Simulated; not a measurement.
MgMe(nPr) (C₄H₁₀Mg), relaxed as a singlet with RKS PBE-D4/def2-SVP, starting from the GFN1-xTB geometry. Force threshold 0.02 eV/Å.

Start:

Cartesian coordinates in Å:
```
C -0.2219 -3.1766 -1.8324
C 0.8275 0.5147 -0.0064
C -0.3975 1.0187 0.7624
C -0.1315 2.3502 1.4713
Mg 0.0832 -1.3156 -0.8132
H -1.0950 -3.1468 -2.4872
H -0.3673 -4.0026 -1.1340
H 0.6421 -3.4226 -2.4520
H 1.1202 1.2779 -0.7373
H 1.6650 0.4182 0.6949
H -0.6979 0.2798 1.5200
H -1.2437 1.1582 0.0737
H 0.1410 3.1152 0.7460
H -1.0128 2.6892 2.0144
H 0.6884 2.2421 2.1797
```

```tsv
step	energy (eV)	largest force component (eV/Å)	SCF passes
1	-9740.4708	0.916	19
2	-9740.6497	0.406	19
3	-9740.6730	0.119	19
4	-9740.6761	0.046	21
5	-9740.6766	0.011	20
```

Force components are those of the run's own axes.

End:

```xyz
15

C    -0.1619   -3.2196   -1.8825
C     0.7119    0.4672    0.0114
C    -0.4513    1.0751    0.8199
C    -0.1108    2.4090    1.4974
Mg    0.2960   -1.3844   -0.9486
H    -1.0774   -3.1504   -2.5100
H    -0.3405   -4.0309   -1.1431
H     0.6569   -3.5686   -2.5486
H     1.0507    1.2016   -0.7578
H     1.5960    0.3336    0.6793
H    -0.7932    0.3576    1.6013
H    -1.3384    1.2276    0.1624
H     0.1896    3.1704    0.7465
H    -0.9683    2.8208    2.0715
H     0.7407    2.2909    2.2008
```

By distances, no bond broke or formed. The bond that changes most is C1–Mg5, from 2.14 to 2.11 Å (atoms count from 1).

No frequencies were taken in this run, so the end may be a saddle point.

Hardware: 4 threads of Arm Neoverse N1 on a shared host. Wall time 8 s.
